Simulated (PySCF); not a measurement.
# 33S chemical shifts

Theory: geometry from GFN2-xTB, shieldings: GIAO PBE0/pcSseg-1, in PySCF 2.14.0 with density-fitted response routines (single conformer, non-relativistic Hamiltonian, equivalent nuclei averaged, in vacuum).

Shieldings were converted by a linear fit to measured shifts: 33S (scatter 33.3 ppm rms vs sulfate, solution or neat liquid). Occasional misses reach two or three times the rms, and more in compound classes unlike the fitted ones.

Question: Give the 33S shifts of `CS[Si@@H]1[C@H](C=O)[C@H]1O[SiH3]`, `CS(=O)(=O)C[SiH2]C#C[SiH3]`.

Answer: 
```
                         compound             environment  δ (ppm)
CS[Si@@H]1[C@H](C=O)[C@H]1O[SiH3]  sulfur bonded to C, Si     -493
       CS(=O)(=O)C[SiH2]C#C[SiH3]          sulfone sulfur      -38
```

Question: Order these by 33S shift, lowest first.
A. CS[Si@@H]1[C@H](C=O)[C@@H]1O[SiH3]
B. C=CCOC(=O)[SiH2]S[SiH3]
C. CS[Si@@H]1CC[Si@@H](C=O)O1
D. O=S1(=O)C=C([SiH2][SiH3])CC1
E. CS(=O)(=O)CC#C[SiH2][SiH3]
F. O=C1C[C@H](S[SiH3])OC[SiH2]1

Answer: B (-644 ppm, sulfur bonded to 2 Si), A (-518 ppm, sulfur bonded to C, Si), C (-477 ppm, sulfur bonded to C, Si), F (-390 ppm, sulfur bonded to C, Si), E (-27 ppm, sulfone sulfur), D (18 ppm, sulfone sulfur).

Cost: 8 timed runs behind this (PBE0/pcSseg-1 NMR shielding; inputs of 19 atoms) took 90 s to 1.9 min of wall time each (median 1.7 min), on one thread of Arm Neoverse N1. The hosts were shared, so the times are rough.
